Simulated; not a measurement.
Someone proposes this structure and relaxes it. Zn(Et)2 (intended: SMILES C[CH2][Zn][CH2]C), reference geometry (rough xTB geometry).

```xyz
15

Zn    -0.1148     0.0293     0.2726
C      1.6026    -0.8488     1.0473
C      1.6662    -2.3437     0.7306
H      1.6480    -0.7213     2.1299
H      2.4975    -0.3704     0.6457
H      1.6856    -2.5203    -0.3441
H      0.8124    -2.8742     1.1483
H      2.5711    -2.7857     1.1546
C     -1.7891     0.8913    -0.6072
C     -1.5057     2.3080    -1.1085
H     -2.6199     0.9333     0.0988
H     -2.1339     0.2878    -1.4489
H     -0.7217     2.3118    -1.8649
H     -1.1966     2.9623    -0.2948
H     -2.4019     2.7406    -1.5594
```
Charge 0, spin multiplicity 1.

**Question.** Describe the outcome of relaxing it with PBE0/def2-TZVP, restricted as run.

**Answer.** After 6 energy evaluations the energy has fallen by 4.46 kcal/mol and the intended bonds are there. The end point (C2): very flat minimum (lowest mode 2 cm⁻¹; its symmetry is not resolved).

Final geometry:
Bond lengths (Å): Zn1–C2 1.960, Zn1–C9 1.960, C2–C3 1.529, C2–H4 1.096, C2–H5 1.096, C3–H6 1.094, C3–H7 1.094, C3–H8 1.096, C9–C10 1.529, C9–H11 1.096, C9–H12 1.096, C10–H13 1.094, C10–H14 1.094, C10–H15 1.096; angles (°): C2–Zn1–C9 179.9, Zn1–C2–C3 115.6, Zn1–C2–H4 107.8, Zn1–C2–H5 107.8, C3–C2–H4 109.9, C3–C2–H5 109.9, H4–C2–H5 105.4, C2–C3–H6 112.0, C2–C3–H7 112.0, C2–C3–H8 112.0, H6–C3–H7 106.8, H6–C3–H8 106.9, H7–C3–H8 106.9, Zn1–C9–C10 115.6, Zn1–C9–H11 107.8, Zn1–C9–H12 107.8, C10–C9–H11 109.9, C10–C9–H12 109.9, H11–C9–H12 105.4, C9–C10–H13 112.0, C9–C10–H14 112.0, C9–C10–H15 112.0, H13–C10–H14 106.8, H13–C10–H15 106.9, H14–C10–H15 106.9.

Bonds are judged by distance (1.2 times the sum of covalent radii, 1.32 for bridging hydrogen, 1.5 where pieces are held stiffly; atoms across a flat four-ring of two O, N, S or halogen bridges, and doubly bridged s-block atoms, are not joined).
